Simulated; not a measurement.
The numbers below are computed, except where a source is named.
Mc, configuration [Rn] 5f14 6d10 7s2 7p3 (a chosen configuration; the ground configuration is not known).

Level of theory: scalar-relativistic Kohn-Sham, XLYP, spin-polarised, spherical densities, finite nucleus; open shells are filled with parallel spins first (spin-orbit coupling, left out, can overturn this in heavy ions); Fermi nuclear charge, rms radius 6.1 fm (estimated from 0.836 A^(1/3) + 0.57 fm) (a radial shooting solver on a logarithmic mesh with Libxc functionals).

Energy parts (eV):
| part | energy |
|---|---|
| total | -1372282.35 |
| kinetic | 1862352.02 |
| electron-nucleus | -3698081.94 |
| Hartree | 483104.96 |
| exchange-correlation | -19657.39 |

Orbitals (lengths in bohr, moments of r in powers of bohr):
orbital  occ.  eigenvalue (eV)       <r>
1s up       1        -206878.4  0.009299
1s down     1        -206878.3  0.009299
2s up       1        -42699.86   0.03910
2s down     1        -42699.85   0.03910
2p up       3        -31422.73   0.04012
2p down     3        -31422.71   0.04012
3s up       1        -11524.69    0.1025
3s down     1        -11524.67    0.1025
3p up       3        -8528.435    0.1131
3p down     3        -8528.423    0.1131
3d up       5        -6812.050    0.1048
3d down     5        -6812.039    0.1048
4s up       1        -3341.201    0.2185
4s down     1        -3341.184    0.2185
4p up       3        -2373.153    0.2478
4p down     3        -2373.135    0.2478
4d up       5        -1721.106    0.2562
4d down     5        -1721.088    0.2562
4f up       7        -1129.700    0.2425
4f down     7        -1129.683    0.2425
5s up       1        -893.8703    0.4292
5s down     1        -893.8371    0.4292
5p up       3        -569.3397    0.5004
5p down     3        -569.3097    0.5004
5d up       5        -329.2932    0.5623
5d down     5        -329.2556    0.5623
6s up       1        -176.1270    0.8614
6s down     1        -176.0404    0.8615
5f up       7        -111.4830    0.6558
5f down     7        -111.4308    0.6557
6p up       3         -85.5093     1.077
6p down     3         -85.4325     1.076
6d up       5         -21.4577     1.477
6d down     5         -21.1686     1.464
7s up       1         -18.5238     2.069
7s down     1         -17.6818     2.049
7p up       3          -4.5422     3.258
7p down     0          -3.4604     3.345

The highest occupied level is 7p up at -4.542 eV. The density falls to 0.001 e/bohr^3 at r = 4.91 bohr.

The calculation behind this took 0.39 s on one thread (processor not recorded).
